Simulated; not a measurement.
Reactions of CH7NO2Si (`NC(O)O[SiH3]`).

Gas-phase electronic energies from the program, PBE0-D4/def2-TZVP geometries. CBS: MP2 limit from def2 TZ/QZ plus the TZ coupled-cluster correction, frozen cores. This one scheme is used for every species. DFT in def2-TZVPP. B3LYP here is the variant with VWN-RPA as its local correlation; programs differ in this. Each species was taken in one conformer, which may not be the lowest.

```tsv
reaction	CCSD(T)/CBS(def2) (eV)
`NC(O)O[SiH3]` + H₂S → `OC(S)O[SiH3]` + NH₃	0.20
`NC(O)O[SiH3]` + H₂S → `NC(S)O[SiH3]` + H₂O	?
`NC(O)O[SiH3]` + CH₃OH → `COC(N)O` + `O[SiH3]`	-0.13
`NC(O)O[SiH3]` + `CCB(O)S` → `CCB(S)O[SiH3]` + `NC(O)O`	-0.04
```

Task: Fill in the missing values. (Best estimate.)

Result: the program gave: `NC(O)O[SiH3]` + H₂S → `NC(S)O[SiH3]` + H₂O: +0.06 eV.

Largest T1 diagnostic: 0.012, for `OC(S)O[SiH3]`.

Wall-clock times of runs on species here: CCSD(T)/def2-TZVPP single point (12 runs), 0.3 s to 6.1 min each. They ran on 2 to 4 threads of various AMD EPYC, Arm Neoverse and Intel Xeon processors (where recorded), plus one NVIDIA H100 GPU for one of the runs. Some shared hosts and GPUs; development build.
